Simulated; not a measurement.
`C=C1B(Cl)C1C` → `C#CB(C)CCl`  (isomerisation)

Isolated molecules relaxed with PBE0-D4/def2-TZVP; ΔE leaves out vibrations. CCSD(T)/CBS is the MP2 limit (def2-TZVPP, def2-QZVPP) plus CCSD(T) − MP2 in def2-TZVPP, frozen cores. DFT in def2-TZVPP. B3LYP here is the variant with VWN-RPA as its local correlation; programs differ in this. Each species was taken in one conformer, which may not be the lowest.

Problem. Is it downhill or uphill in electronic energy at CCSD(T)/CBS, and by how much? (An estimate is asked.)

Solution. Computed: Uphill: ΔE = +0.03 eV.

Problem. What do these levels give: PBE-D4, r2SCAN-D4, ωB97X-V, B2PLYP, PBE, r2SCAN, PBE0, B3LYP, SCS-MP2/def2-TZVPP, CCSD(T)/def2-TZVPP, SCS-MP2/def2-QZVPP, CCSD/CBS(def2)? (Estimate.)

Solution. Computed: PBE-D4 0.35, r2SCAN-D4 0.26, ωB97X-V 0.21, B2PLYP 0.06, PBE 0.35, r2SCAN 0.26, PBE0 0.36, B3LYP 0.13, SCS-MP2/def2-TZVPP -0.02, CCSD(T)/def2-TZVPP 0.05, SCS-MP2/def2-QZVPP -0.03, CCSD/CBS(def2) 0.02 eV.

Largest T1 diagnostic among the species: 0.012.

In def2-TZVPP, CCSD(T) changes the Hartree–Fock value by +0.14 eV (the triples alone add +0.01 eV) and MP2 changes it by +0.14 eV.

Wall times of runs on species here (12 atoms): PBE-D4/def2-TZVPP single point (2 runs), 3.2 to 3.4 s each; r2SCAN-D4/def2-TZVPP single point (2 runs), 7 s each; PBE0-D4/def2-TZVP relaxation (2 runs), 39 to 67 s each; CCSD(T)/def2-TZVPP single point (2 runs), 4.8 to 4.9 min each. They ran on 4 threads of Arm Neoverse V1. The hosts were shared, and the program was a development build.
